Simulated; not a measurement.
Reactions of C5H12AlCl (`CC(C)(C)[CH2][AlH][Cl]`).

Calculated with an electronic-structure code (gas phase, PBE0-D4/def2-TZVP geometries, no zero-point term in ΔE). CBS: MP2 limit from def2 TZ/QZ plus the TZ coupled-cluster correction, frozen cores. This one scheme is used for every species, atoms too. Open shells (•) are unrestricted, without spin–orbit coupling. Spin–orbit coupling would lower the free atoms: a little for Al, C, Cl. Bonds to Ge are less sure, by a few kJ/mol each and by 10 to 20 or more in all where they break to atoms, as the def2 sets lack core-valence functions. Scalar relativity is left out up to krypton. One conformer a species, not always the lowest. Close contacts that the SMILES don't draw, and that count in the energies: O···B 1.68 Å in `BCO`.

Q: Order these by ΔE at CCSD(T)/CBS, lowest first. (Estimate.)
A. `CC(C)(C)[CH2][AlH][Cl]` + `[OH][Ge][F]` → `CC(C)(C)[O][Ge][F]` + `[CH3][AlH][Cl]`
B. `CC(C)(C)[CH2][AlH][Cl]` → Al• + 5 C• + Cl• + 12 H•
C. `CC(C)(C)[CH2][AlH][Cl]` + CH₃NH₂ → `C[NH][AlH][Cl]` + `CC(C)(C)C`
D. `CC(C)(C)[CH2][AlH][Cl]` + H₂ → `CC(C)(C)C` + `[AlH2][Cl]`
E. `CC(C)(C)[CH2][AlH][Cl]` + `BCO` → `BC[O][AlH][Cl]` + `CC(C)(C)C`
F. `CC(C)(C)[CH2][AlH][Cl]` + SiH₄ → `[SiH3][AlH][Cl]` + `CC(C)(C)C`
G. `CC(C)(C)[CH2][AlH][Cl]` + `N[SiH3]` → `[SiH3][NH][AlH][Cl]` + `CC(C)(C)C`
H. `CC(C)(C)[CH2][AlH][Cl]` + HCl → `[Cl][AlH][Cl]` + `CC(C)(C)C`

A: H (-172.7 kJ/mol), E (-148.0 kJ/mol), G (-117.6 kJ/mol), C (-108.4 kJ/mol), D (-25.9 kJ/mol), F (-13.2 kJ/mol), A (+13.1 kJ/mol), B (+7248.1 kJ/mol).

Largest T1 diagnostic: 0.018, for Al•.

Wall times of runs on species here (2 to 19 atoms): PBE0-D4/def2-TZVP relaxation (17 runs), 0.15 to 67 s each on 2 to 4 threads, plus one NVIDIA H100 GPU for 3 of the runs; PBE0-D4/def2-TZVP vibrational analysis (14 runs), 0.15 s to 4.2 min each on 2 to 4 threads, plus one NVIDIA H100 GPU for one of the runs. They ran on various AMD EPYC and Arm Neoverse processors (where recorded). Some hosts and some GPUs were shared with other jobs. The program was a development build.
